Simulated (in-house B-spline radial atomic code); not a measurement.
Orbital energies and mean radii along the 77-electron series, configuration [Xe] 4f14 5d9. The effective charge is n√(-2ε), a non-relativistic measure. Computed with a B-spline radial code for spherical atoms: non-relativistic Hartree-Fock, average of the configuration, point nuclei.

This level leaves out relativity, spin-orbit splitting included, which matters for heavy ions.

```
  ion    Z  energy of 4f (Eh)  mean radius of 4f (bohr)  energy of 5s (Eh)  mean radius of 5s (bohr)  effective charge of 4f
Bk20+   97            -36.829                   0.31388            -26.472                   0.67101                   34.33
Cf21+   98            -39.253                   0.30812            -28.115                   0.65835                  35.441
Es22+   99            -41.742                   0.30258            -29.801                   0.64619                  36.548
Fm23+  100            -44.298                   0.29725            -31.528                   0.63449                   37.65
Md24+  101            -46.919                   0.29211            -33.298                   0.62323                  38.748
No25+  102            -49.606                   0.28716             -35.11                   0.61239                  39.842
Lr26+  103            -52.358                   0.28238            -36.963                   0.60194                  40.932
Rf27+  104            -55.176                   0.27777            -38.858                   0.59185                  42.019
```

**Question.** How does the screening of 4f change?

**Answer.** Z less the effective charge goes from 62.67 at Z = 97 to 61.98 at Z = 104.

Time and hardware: 8 timed runs behind this took 0.08 to 0.12 s of wall time each (median 0.11 s), on one thread (processor not recorded).
